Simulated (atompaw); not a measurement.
**Logarithmic derivatives: F (Z = 9), PAW (atompaw)**

* Element: fluorine (F)
* Generator: atompaw 4.2.0.5
* Type: PAW
* Functional: LDA (PW92)
* Relativity: scalar-relativistic
* Frozen core: [He]
* Valence charge: 7
* Reference configuration: 2s2 2p5
* Partial waves: 2s (bound): rc 1.15 bohr; 2s channel at 1.3 Ry: rc 1.15 bohr; 2p (bound): rc 1.15 bohr; 2p channel at -0.2 Ry: rc 1.15 bohr
* Local potential: vpsmatchnc scheme with l = 2 at -0.5 Ry, radius 0.95 bohr
* Core correction: smooth core density matched at 0.65 bohr
* Augmentation charge: sinc compensation charge, radius 1.00 bohr; PAW radius 1.15 bohr; waves and projectors: custom rrkj gramschmidtortho

The phase is arctan(r·u′/u) with u = r·R(r), unwrapped; energies in Ry, scanned from -4 to 5 Ry. A pole is an energy at which the radial function vanishes at the test radius. The pseudo phase is shifted by a multiple of π to meet the all-electron one at the reference energy, and phase errors are pseudo minus all-electron; the curves can meet again beyond the range given. Levels narrower than the energy grid can be missing from the lists of poles.

Task: For each channel, where are the poles, and over which energies does the pseudopotential scatter like the atom?

Result:

```json
{"channel": "s", "radius (bohr)": "1.15", "reference energy (Ry)": "-2.18", "poles, all-electron": "2.00", "poles, pseudo": "2.00", "unbroken range about the reference energy with phases within 0.05 rad": "the whole range", "phase error 1 Ry above the reference energy (rad)": "-0.000"}
{"channel": "p", "radius (bohr)": "1.15", "reference energy (Ry)": "-0.83", "poles, all-electron": "2.41", "poles, pseudo": "2.40", "unbroken range about the reference energy with phases within 0.05 rad": "the whole range", "phase error 1 Ry above the reference energy (rad)": "+0.000"}
```

Phases in the s channel:

```csv
E (Ry),all-electron,pseudo
-4.00,0.483,0.483
-3.76,0.354,0.354
-3.52,0.201,0.201
-3.28,0.027,0.027
-3.04,-0.162,-0.162
-2.80,-0.354,-0.354
-2.56,-0.536,-0.536
-2.32,-0.698,-0.698
-2.08,-0.836,-0.836
-1.84,-0.952,-0.952
-1.60,-1.049,-1.049
-1.36,-1.129,-1.129
-1.12,-1.196,-1.196
-0.88,-1.252,-1.252
-0.64,-1.300,-1.300
-0.40,-1.341,-1.341
-0.16,-1.377,-1.377
0.08,-1.409,-1.409
0.32,-1.437,-1.437
0.56,-1.462,-1.462
0.80,-1.484,-1.484
1.04,-1.504,-1.504
1.28,-1.523,-1.523
1.52,-1.540,-1.540
1.76,-1.556,-1.556
2.00,-1.571,-1.571
2.24,-1.585,-1.585
2.48,-1.597,-1.597
2.72,-1.610,-1.610
2.96,-1.622,-1.622
3.20,-1.633,-1.633
3.44,-1.644,-1.644
3.68,-1.654,-1.654
3.92,-1.664,-1.664
4.16,-1.674,-1.674
4.40,-1.684,-1.684
4.64,-1.693,-1.694
4.88,-1.703,-1.703
```

Timing: the atompaw run behind this took 1.8 s of wall time on one thread (processor not recorded).
